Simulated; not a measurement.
The gradient vanishes at this geometry of CH4BO (charge +1).

```xyz
7

O     -0.0387    -0.1508    -0.0019
B      1.3021     0.1433    -0.1811
C     -1.2672    -0.1488     0.1758
H      1.9448     0.1775     0.8232
H      1.6352     0.2847    -1.3177
H     -1.7867    -1.1171     0.2019
H     -1.7894     0.8111     0.2999
```
Charge +1, spin multiplicity 1.

Task: A frequency calculation with PBE/def2-TZVP, restricted follows. What does it show?

Result: Minimum. Modes (cm⁻¹): 68, 274, 605, 895, 896, 944, 1106, 1122, 1198, 1479, 1668, 2580, 2721, 2996, 3137. Another start of this set ends 55.3 kcal/mol lower at this level ([H]/[O+]=B/C; Cs).
